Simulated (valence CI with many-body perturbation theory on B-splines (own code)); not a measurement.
Values are calculated unless marked as measured or tabulated.
# Energy levels of Th LXXXIV

Method: relativistic CI+MBPT: five valence electrons over a frozen Dirac-Fock core [He], radial functions for each j: 11 s, 11 p, 10 d, 8 f, 5 g, 2 h, with the one-electron correlation potential Σ1, the two-electron term Σ2, the three-electron term Σ3, Breit, model QED; selected CI, second order for the rest, scaled by the run's own slope (own B-spline code, finite nucleus).

The last digits are not significant, and no measured levels were compared; by estimate large intervals hold to a few tenths of a per cent, small ones and those within an open d or f shell to about a per cent. Among the levels kept, up to 7100 cm⁻¹ of a level comes from second order outside the variational space, and about a tenth of that is noise between levels of different J, which matters for small intervals.

Levels 136 to 180 of 212, with energies above the lowest level, (2s^2 2p1/2^2 2p3/2) J=3/2. "Leading %" is the weight of the configuration and term that name the level; weights of strongly mixed levels are sums over their largest components and can fall short. In the jj column 3d3/2^4 stands for four electrons in 3d with j = 3/2.

```tsv
No.	Configuration	Term	J	E (eV)	Leading %	Leading jj	Second component
136	2s2 2p2 5f	2F°	7/2	21489	38	2s^2 2p1/2^2 5f7/2 (100 %)	17 % 2s2 2p2 5f 2G°
137	2s2 2p2 5g	2G	7/2	21490	42	2s^2 2p1/2^2 5g7/2 (100 %)	28 % 2s2 2p2 5g 4H
138	2s2 2p2 3d	4P	1/2	21492	51	2s^2 2p3/2^2 3d3/2 (99 %)	22 % 2s2 2p2 3d 2P
139	2s2 2p2 5g	2G	9/2	21505	38	2s^2 2p1/2^2 5g9/2 (100 %)	18 % 2s2 2p2 5g 4F
140	2s2 2p2 3d	2D	3/2	21573	70	2s^2 2p3/2^2 3d3/2 (98 %)	13 % 2s2 2p2 3d 4F
141	2s 2p3 3p	6P	7/2	21669	50	2s 2p1/2 2p3/2^2 3p3/2 (98 %)	30 % 2s 2p3 3p 4F
142	2s 2p3 3p	4P	5/2	21675	34	2s 2p1/2 2p3/2^2 3p3/2 (100 %)	26 % 2s 2p3 3p 4D
143	2s 2p3 3p	4P	1/2	21686	64	2s 2p1/2 2p3/2^2 3p3/2 (99 %)	24 % 2s 2p3 3p 2P
144	2s 2p3 3p	4F	9/2	21700	42	2s^2 2p3/2^2 3d5/2 (58 %)	38 % 2s2 2p2 3d 4F
145	2s2 2p2 3d	2F	7/2	21706	35	2s^2 2p3/2^2 3d5/2 (70 %)	28 % 2s2 2p2 3d 4D
146	2s 2p3 3p	4P	3/2	21720	31	2s 2p1/2 2p3/2^2 3p3/2 (98 %)	22 % 2s 2p3 3p 2D
147	2s 2p3 3p	4D	7/2	21724	46	2s 2p1/2 2p3/2^2 3p3/2 (73 %)	27 % 2s 2p3 3p 2F
148	2s 2p3 3p	4F	9/2	21726	58	2s 2p1/2 2p3/2^2 3p3/2 (58 %)	27 % 2s2 2p2 3d 4F
149	2s2 2p2 3d	2P	1/2	21729	62	2s^2 2p3/2^2 3d5/2 (98 %)	22 % 2s2 2p2 3d 2S
150	2s 2p3 3p	2P	3/2	21748	48	2s 2p1/2 2p3/2^2 3p3/2 (98 %)	38 % 2s 2p3 3p 4P
151	2s2 2p2 3d	2D	5/2	21760	53	2s^2 2p3/2^2 3d5/2 (93 %)	14 % 2s2 2p2 3d 4P
152	2s2 2p2 3d	2P	3/2	21763	44	2s^2 2p3/2^2 3d5/2 (95 %)	24 % 2s2 2p2 3d 2D
153	2s 2p3 3p	2D	5/2	21772	54	2s 2p1/2 2p3/2^2 3p3/2 (95 %)	24 % 2s 2p3 3p 4P
154	2s 2p3 3d	6D°	3/2	21808	42	2s 2p1/2 2p3/2^2 3d3/2 (100 %)	21 % 2s 2p3 3d 4D°
155	2s 2p3 3d	6D°	1/2	21810	49	2s 2p1/2 2p3/2^2 3d3/2 (100 %)	17 % 2s 2p3 3d 4P°
156	2s2 2p2 3d	2D	5/2	21812	62	2s^2 2p3/2^2 3d5/2 (94 %)	10 % 2s2 2p2 3d 2F
157	2s 2p3 3d	6D°	5/2	21812	34	2s 2p1/2 2p3/2^2 3d3/2 (99 %)	29 % 2s 2p3 3d 4F°
158	2s 2p3 3d	4G°	7/2	21820	35	2s 2p1/2 2p3/2^2 3d3/2 (100 %)	27 % 2s 2p3 3d 4D°
159	2s 2p3 3p	4P	3/2	21826	31	2s 2p1/2 2p3/2^2 3p3/2 (100 %)	25 % 2s 2p3 3p 4D
160	2s 2p3 3p	2P	1/2	21844	74	2s 2p1/2 2p3/2^2 3p3/2 (99 %)	16 % 2s 2p3 3p 4D
161	2s 2p3 3p	4P	5/2	21845	52	2s 2p1/2 2p3/2^2 3p3/2 (100 %)	17 % 2s 2p3 3p 4F
162	2s 2p3 3p	2F	7/2	21849	79	2s 2p1/2 2p3/2^2 3p3/2 (100 %)	14 % 2s 2p3 3p 4F
163	2s 2p3 3d	2G°	9/2	21854	49	2s 2p1/2 2p3/2^2 3d3/2 (100 %)	40 % 2s 2p3 3d 4G°
164	2s 2p3 3p	4P	3/2	21855	36	2s 2p1/2 2p3/2^2 3p3/2 (99 %)	21 % 2s 2p3 3p 2P
165	2s 2p3 3p	2D	5/2	21859	48	2s 2p1/2 2p3/2^2 3p3/2 (96 %)	15 % 2s 2p3 3p 4D
166	2s 2p3 3d	4F°	7/2	21868	39	2s 2p1/2 2p3/2^2 3d3/2 (99 %)	31 % 2s 2p3 3d 2F°
167	2s 2p3 3p	2D	3/2	21870	35	2s 2p1/2 2p3/2^2 3p3/2 (100 %)	23 % 2s 2p3 3p 2P
168	2s 2p3 3p	2P	1/2	21872	46	2s 2p1/2 2p3/2^2 3p3/2 (100 %)	20 % 2s 2p3 3p 2S
169	2s 2p3 3d	4D°	5/2	21874	41	2s 2p1/2 2p3/2^2 3d3/2 (99 %)	28 % 2s 2p3 3d 4P°
170	2s 2p3 3p	2D	5/2	21875	48	2s 2p1/2 2p3/2^2 3p3/2 (97 %)	22 % 2s 2p3 3p 4D
171	2s 2p3 3d	4P°	3/2	21881	45	2s 2p1/2 2p3/2^2 3d3/2 (100 %)	30 % 2s 2p3 3d 4S°
172	2s 2p3 3p	2D	3/2	21909	48	2s 2p1/2 2p3/2^2 3p3/2 (99 %)	30 % 2s 2p3 3p 2P
173	2s 2p3 3p	2P	1/2	21909	60	2s 2p1/2 2p3/2^2 3p3/2 (100 %)	30 % 2s 2p3 3p 4P
174	2s 2p3 3d	4F°	3/2	21950	64	2s 2p1/2 2p3/2^2 3d3/2 (99 %)	13 % 2s 2p3 3d 2D°
175	2s 2p3 3d	2F°	5/2	21977	29	2s 2p1/2 2p3/2^2 3d3/2 (100 %)	26 % 2s 2p3 3d 4G°
176	2s 2p3 3d	4D°	1/2	21977	74	2s 2p1/2 2p3/2^2 3d3/2 (97 %)	7 % 2s 2p3 3d 2S°
177	2s 2p3 3d	2G°	7/2	21978	72	2s 2p1/2 2p3/2^2 3d3/2 (99 %)	11 % 2s 2p3 3d 4G°
178	2s 2p3 3d	4D°	3/2	21979	37	2s 2p1/2 2p3/2^2 3d3/2 (100 %)	27 % 2s 2p3 3d 4F°
179	2s 2p3 3d	2F°	5/2	21992	33	2s 2p1/2 2p3/2^2 3d3/2 (99 %)	29 % 2s 2p3 3d 4F°
180	2s 2p3 3d	2P°	1/2	22004	44	2s 2p1/2 2p3/2^2 3d3/2 (97 %)	17 % 2s 2p3 3d 2S°
```

Time and hardware: the calculation behind this needed 2.5 min on one thread of Arm Neoverse V2. The host was shared, so the time is rough.
